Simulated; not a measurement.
All-electron atom: neutral hassium in [Rn] 5f14 6d6.5 7s1.5 (fractional occupations, a model configuration). All-electron calculation, scalar-relativistic Kohn-Sham, PBE, spin-polarised, spherical densities, point nucleus; open shells are filled with parallel spins first (spin-orbit coupling, left out, can overturn this in heavy ions). Program: a radial shooting solver on a logarithmic mesh with Libxc functionals.

Normalised radial functions P(r) = r R(r), r in bohr:

r,6d up
0.0008759,0.0000
0.001404,0.0000
0.002251,0.0002
0.003609,0.0005
0.005787,0.0018
0.009277,0.0057
0.01487,0.0173
0.02384,0.0474
0.03823,0.1071
0.06129,0.1703
0.09825,0.1133
0.1575,-0.1397
0.2525,-0.1914
0.4049,0.2409
0.6491,0.2229
1.041,-0.4637
1.668,-0.7631
2.696,-0.5040
4.322,-0.1815
6.929,-0.0328

6d up: eigenvalue -5.530 eV, 3 radial nodes at r = 0.125, 0.320, 0.768 bohr, <r> = 2.09 bohr, 90 % of the charge inside 3.26 bohr.

Time and hardware: the calculation behind this took 0.53 s (wall time) on one thread (processor not recorded).
